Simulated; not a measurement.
Ga(H)2(Me)(OH2) (CH7GaO), SMILES O.[GaH2][CH3] (of its parts, which are bonded in the computed structure), neutral, multiplicity 1.

The structure is a stationary point at ωB97X-D3(BJ)/def2-SVP.

Two levels are set side by side: PBE/def2-SVPD and CAM-B3LYP/def2-SVPD. Energy differences of separate SCF runs at the same geometry; the states with an electron removed or added have multiplicity 2 and 2. Differences are taken from unrounded values.

```json
[
 {"quantity": "vertical ionisation energy (eV)", "CAM-B3LYP": "9.67"},
 {"quantity": "vertical singlet–triplet gap (eV)", "CAM-B3LYP": "5.93"}
]
```

Task: What does PBE give, and how far is it from CAM-B3LYP? (An estimate is asked for; the answer gives what the named calculation found.)

Result: 
```json
[
 {"quantity": "vertical ionisation energy (eV)", "PBE": "9.31", "PBE minus CAM-B3LYP": "-0.36"},
 {"quantity": "vertical singlet–triplet gap (eV)", "PBE": "5.23", "PBE minus CAM-B3LYP": "-0.70"}
]
```
